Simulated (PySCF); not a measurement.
# Gd(mal)3 at several levels of theory

Computed with PySCF 2.14.0 (density fitting, no spin-orbit coupling) at the geometry relaxed with PBE0:

```xyz
25
Gd(mal)3 (singlet in the valence; each metal's 4f electrons, 7 of them, lie in its core potential, out of spins and levels)
Gd    0.0000    0.0000    0.0000
O     1.8476   -0.6126    1.2506
O     1.8476    0.6126   -1.2506
C     3.0969   -0.5393    1.1033
C     3.0969    0.5393   -1.1033
C     3.7704    0.0000    0.0000
H     3.7195   -0.9425    1.9275
H     3.7195    0.9425   -1.9275
H     4.8610    0.0000    0.0000
O    -0.3932    1.9064    1.2506
O    -1.4543    1.2937   -1.2506
C    -1.0814    2.9516    1.1033
C    -2.0155    2.4123   -1.1033
C    -1.8852    3.2652    0.0000
H    -1.0435    3.6925    1.9275
H    -2.6760    2.7499   -1.9275
H    -2.4305    4.2097    0.0000
O    -1.4543   -1.2937    1.2506
O    -0.3932   -1.9064   -1.2506
C    -2.0154   -2.4123    1.1033
C    -1.0814   -2.9516   -1.1033
C    -1.8852   -3.2653    0.0000
H    -2.6760   -2.7500    1.9275
H    -1.0435   -3.6925   -1.9275
H    -2.4305   -4.2098    0.0000
```

| level | basis | state | HOMO (eV) | gap (eV) | charge on Gd1 (e) | population of f-type functions on Gd1 (polarisation alone where 4f lies in the core) | dipole about the centre of mass (D) | largest force component (eV/Å) |
| --- | --- | --- | --- | --- | --- | --- | --- | --- |
| PBE0 | Gd lcecp-1-SVP with ECP53, O def2-SVP, C def2-SVP, H def2-SVP | singlet | -6.82 | 5.18 | 1.35 | 0.07 | 0.00 | 0.01 |
| BLYP | the same | singlet | -5.56 | 3.18 | 1.06 | 0.07 | 0.00 | 1.14 |
| HF | the same | singlet | -9.15 | 11.46 | 1.83 | 0.06 | 0.00 | 1.60 |
| revPBE | the same | singlet | -5.69 | 3.22 | 1.17 | 0.07 | 0.00 | 1.04 |

In the lcecp rows the 4f levels are missing from HOMO and gap, and the state counts the valence alone.

Charges are Mulliken's, which hang on the basis. The relaxation used the grid (50, 194), these runs (75, 302) or, all-electron (x2c bases, spin-free X2C Hamiltonian), (99, 590).

Task: What does CAM-B3LYP with Gd lcecp-1-SVP with ECP53, O def2-SVP, C def2-SVP, H def2-SVP give here?

Result: state singlet, HOMO (eV) -7.99, gap (eV) 7.51, charge on Gd1 (e) 1.26, population of f-type functions on Gd1 (polarisation alone where 4f lies in the core) 0.07, dipole about the centre of mass (D) 0.00, largest force component (eV/Å) 0.09. Time: 49 s on 8 threads of Arm Neoverse V1, on a shared host, from an already converged density.

In the first row's basis the gap widens with exact exchange: 3.2 eV for BLYP, revPBE (none); 5.2 eV for PBE0 (a fixed share); 7.5 to 11.5 eV for CAM-B3LYP, Hartree–Fock (rising or full at long range).

An lcecp potential fixes the number of 4f electrons, so in runs with it no electron can move into or out of that shell.
